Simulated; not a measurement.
A nudged elastic band was laid between two geometries of CH6AlNO2 + H2 (13 atoms, charge 0, multiplicity 1).

All numbers below come from an electronic-structure code, RKS BHLYP-D4/def2-SVP.

```json
{
 "movable images": "5",
 "climbing image": "yes",
 "spring": "5.0 eV/Å²",
 "optimiser": "quadratic models (default)",
 "start path": "through a guess of the saddle point",
 "force threshold": "0.05 eV/Å",
 "iteration limit": "60",
 "end points": "relaxed"
}
```

First end point:

```xyz
13
Properties=species:S:1:pos:R:3
Al -0.319 0.719 -0.650
N -0.486 -0.124 0.884
C -0.585 -1.546 1.108
O -0.201 -0.232 -2.038
O -0.346 2.405 -0.633
H 2.103 0.428 0.416
H 2.627 0.751 -0.021
H -0.559 0.408 1.737
H -0.514 -2.079 0.156
H 0.217 -1.931 1.752
H -1.539 -1.837 1.568
H -0.152 -0.010 -2.958
H -0.247 3.048 -1.321
```

Last end point:

```xyz
13
Properties=species:S:1:pos:R:3
Al 0.458 0.803 -0.864
N 0.201 -0.055 0.946
C -0.337 -1.417 0.968
O -0.598 -0.176 -1.811
O -0.177 2.302 -0.289
H 1.058 0.010 1.483
H 2.012 0.711 -1.183
H -0.444 0.611 1.363
H 0.416 -2.104 0.580
H -0.617 -1.731 1.976
H -1.197 -1.463 0.302
H -0.389 -0.554 -2.655
H -0.387 3.062 -0.816
```

Problem. Which bonds break or form, and what moves?

Solution. Bonds broken: H6–H7. Bonds formed: Al1–H7, N2–H6. CH6AlNO2 + H2 becomes CH8AlNO2.

Problem. Give the energies along the band, and the barrier.

Solution. The run converged. The highest image is number 3 of 0 to 6, 0.76 eV above the first end and 1.66 eV above the last; the last end lies 0.90 eV below the first. Neighbouring images differ by up to 1.4 eV, so the band resolves the path poorly. A vibrational analysis at the climbing image gives one clearly imaginary mode, 1312i cm⁻¹: a first-order saddle point. The orbitals stay closed-shell, which can raise the energy where a bond breaks towards radicals; this wasn't checked here.

```tsv
image	path coordinate (Å)	energy (eV)	H6–H7 (Å)	Al1–H7 (Å)	N2–H6 (Å)
0	0.00	0.00	0.75	3.01	2.69
1	0.63	0.01	0.76	2.58	2.56
2	1.27	0.18	0.77	2.22	2.05
3	1.90	0.76	0.99	1.83	1.42
4	2.86	-0.68	2.12	1.60	1.02
5	3.81	-0.88	2.76	1.59	1.01
6	4.76	-0.90	2.92	1.59	1.01
```

Problem. What is the geometry of the highest image?

Solution. 
```xyz
13
Properties=species:S:1:pos:R:3
Al 0.100 0.790 -0.689
N -0.014 -0.111 0.940
C -0.411 -1.498 1.089
O -0.184 -0.245 -1.997
O -0.325 2.425 -0.582
H 1.298 0.189 0.502
H 1.851 0.612 -0.206
H -0.246 0.447 1.751
H -0.086 -2.066 0.214
H 0.036 -1.958 1.977
H -1.499 -1.614 1.161
H -0.230 -0.088 -2.930
H -0.289 3.116 -1.230
```

Run time: 4.7 min on 2 threads of Intel(R) Xeon(R) Platinum 8375C CPU @ 2.90GHz (Ice Lake), with other jobs on the host, peak memory 0.28 GiB.
